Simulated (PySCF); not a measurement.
# Successive ionisation energies of rutherfordium

Calculated with PySCF 2.14, two-component X2C-1e (Gaussian nucleus, no Breit or QED terms), each ion in its own even-tempered basis; GMP2 freezes the deep shells of the larger ions and drops the highest virtual spinors; eV.

```json
{"ion": "Rf⁸²⁺", "configuration": "[Ar] 3d4", "GHF (spin-free)": "11567.1", "GHF (screened spin-orbit)": "11766.2", "GMP2 (screened spin-orbit)": "11767.2", "NIST": "11750 ± 170", "kind": "theoretical"}
{"ion": "Rf⁸³⁺", "configuration": "[Ar] 3d3", "GHF (spin-free)": "11778.5", "GHF (screened spin-orbit)": "11975.4", "GMP2 (screened spin-orbit)": "11976.4", "NIST": "11960 ± 190", "kind": "theoretical"}
{"ion": "Rf⁸⁴⁺", "configuration": "[Ar] 3d2", "GHF (spin-free)": "11991.3", "GHF (screened spin-orbit)": "12205.0", "GMP2 (screened spin-orbit)": "12204.9", "NIST": "12200 ± 200", "kind": "theoretical"}
{"ion": "Rf⁸⁵⁺", "configuration": "[Ar] 3d1", "GHF (spin-free)": "12192.3", "GHF (screened spin-orbit)": "12417.3", "GMP2 (screened spin-orbit)": "12417.1", "NIST": "12410 ± 220", "kind": "theoretical"}
{"ion": "Rf⁸⁶⁺", "configuration": "[Ar]", "GHF (spin-free)": "13503.6", "GHF (screened spin-orbit)": "13017.5", "GMP2 (screened spin-orbit)": "13018.9", "NIST": "13010 ± 240", "kind": "theoretical"}
{"ion": "Rf⁸⁷⁺", "configuration": "[Ne] 3s2 3p5", "GHF (spin-free)": "13686.0", "GHF (screened spin-orbit)": "13200.5", "GMP2 (screened spin-orbit)": "13202.0", "NIST": "13190 ± 250", "kind": "theoretical"}
{"ion": "Rf⁸⁸⁺", "configuration": "[Ne] 3s2 3p4", "GHF (spin-free)": "13869.4", "GHF (screened spin-orbit)": "13400.3", "GMP2 (screened spin-orbit)": "13401.2", "NIST": "13400 ± 300", "kind": "theoretical"}
{"ion": "Rf⁸⁹⁺", "configuration": "[Ne] 3s2 3p3", "GHF (spin-free)": "14114.0", "GHF (screened spin-orbit)": "13585.4", "GMP2 (screened spin-orbit)": "13586.3", "NIST": "13600 ± 300", "kind": "theoretical"}
{"ion": "Rf⁹⁰⁺", "configuration": "[Ne] 3s2 3p2", "GHF (spin-free)": "14299.5", "GHF (screened spin-orbit)": "15775.8", "GMP2 (screened spin-orbit)": "15777.6", "NIST": "15800 ± 300", "kind": "theoretical"}
{"ion": "Rf⁹¹⁺", "configuration": "[Ne] 3s2 3p1", "GHF (spin-free)": "14486.4", "GHF (screened spin-orbit)": "16007.5", "GMP2 (screened spin-orbit)": "16007.1", "NIST": "16000 ± 300", "kind": "theoretical"}
{"ion": "Rf⁹²⁺", "configuration": "[Ne] 3s2", "GHF (spin-free)": "16482.9", "GHF (screened spin-orbit)": "16476.7", "GMP2 (screened spin-orbit)": "16480.9", "NIST": "16400 ± 400", "kind": "theoretical"}
{"ion": "Rf⁹³⁺", "configuration": "[Ne] 3s1", "GHF (spin-free)": "16698.9", "GHF (screened spin-orbit)": "16692.6", "GMP2 (screened spin-orbit)": "16693.6", "NIST": "16700 ± 400", "kind": "theoretical"}
```
